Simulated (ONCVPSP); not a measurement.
# Building the ONCV potential for holmium (Ho) (LDA (Perdew-Wang 92), scalar-relativistic).

- Element: holmium
- Generator: ONCVPSP 4.0.1
- Type: optimised norm-conserving Vanderbilt (ONCV)
- Functional: LDA (Perdew-Wang 92)
- Relativity: scalar-relativistic
- Frozen core: [Kr] 4d10
- Valence charge: 21
- Reference configuration: 4f11 5s2 5p6 5d1 6s1
- Partial waves: 5s+6s: rc 2.40 bohr, ncon 4, nbas 8, qcut 4.6 1/bohr, 2 projectors; 5p: rc 2.10 bohr, ncon 4, nbas 7, qcut 7.2 1/bohr, 3 projectors, debl 3.3 Ha; 5d: rc 2.80 bohr, ncon 4, nbas 6, qcut 3.8 1/bohr, 2 projectors, debl 1.9 Ha; 4f: rc 1.40 bohr, ncon 4, nbas 8, qcut 11 1/bohr, 2 projectors, debl 2.3 Ha
- Local potential: polynomial inside 1.05 bohr (lpopt 5, dvloc0 1 Ha)
- Core correction: none

All-electron outer shells of the reference configuration (LDA (PZ), scalar-relativistic, ld1.x):

```csv
shell,level (eV),outermost node (bohr),outermost maximum (bohr)
4d,-158.37,0.25,0.52
5s,-49.79,0.61,1.13
5p,-25.31,0.66,1.29
6s,-3.80,1.55,3.39
4f,-2.70,–,0.52
5d,-0.96,0.75,2.22
```

Task: Is a potential produced?

Result: No. ONCVPSP 4.0.1 stopped with "test_data: must have ncon+3 <= nbas <= ncon+5, l= 2": the input breaks a rule of the program on the basis size: nbas must lie between ncon + 3 and ncon + 5.

Cost: the ONCVPSP run behind this lasted 0.01 s of wall time on one thread (processor not recorded).
